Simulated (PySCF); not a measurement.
**Spinor energies of Po(82+) (polonium, charge +82)**

Start: 1s2. Calculated with PySCF 2.14 in an even-tempered Gaussian basis (14 s from 310 bohr⁻², ratio 2.4; 12 p from 410 bohr⁻², ratio 2.4; 3 d from 1300 bohr⁻², ratio 2.6; 3 f from 1900 bohr⁻², ratio 2.6): generalised Hartree-Fock with the X2C-1e Hamiltonian and a Gaussian nucleus; one run each with spin-orbit coupling (SO) switched off, then screened by Boettger's factors, then bare.

| spinor shell | electrons | ε, spin-free (eV) | ε, screened SO (eV) | ε, bare SO (eV) | weight of nominal j (screened SO) | rms radius, screened SO (bohr) |
| --- | --- | --- | --- | --- | --- | --- |
| 1s1/2 | 2 | -105366.0 | -105366.0 | -105366.0 | 1.000 | 0.0174 |

| quantity | spin-free | screened SO | bare SO |
| --- | --- | --- | --- |
| E (hartree) | -7810.65712 | -7810.65712 | -7810.65712 |
| M_J | 0 | 0 | 0 |
| ⟨J²⟩ | 0.000 | 0.000 | 0.000 |
| ⟨L²⟩ | 0.000 | 0.000 | 0.000 |
| ⟨S²⟩ | 0.000 | 0.000 | 0.000 |

Breit and QED terms are absent; they matter most for the inner s and p1/2 levels.

Densities and radii are taken from the X2C orbitals without a picture-change correction, which distorts them close to the nucleus.

Without spin-orbit coupling the j labels of p, d and f shells carry no meaning; the spin-free column gives the mean over the occupied spinors of each nl shell.
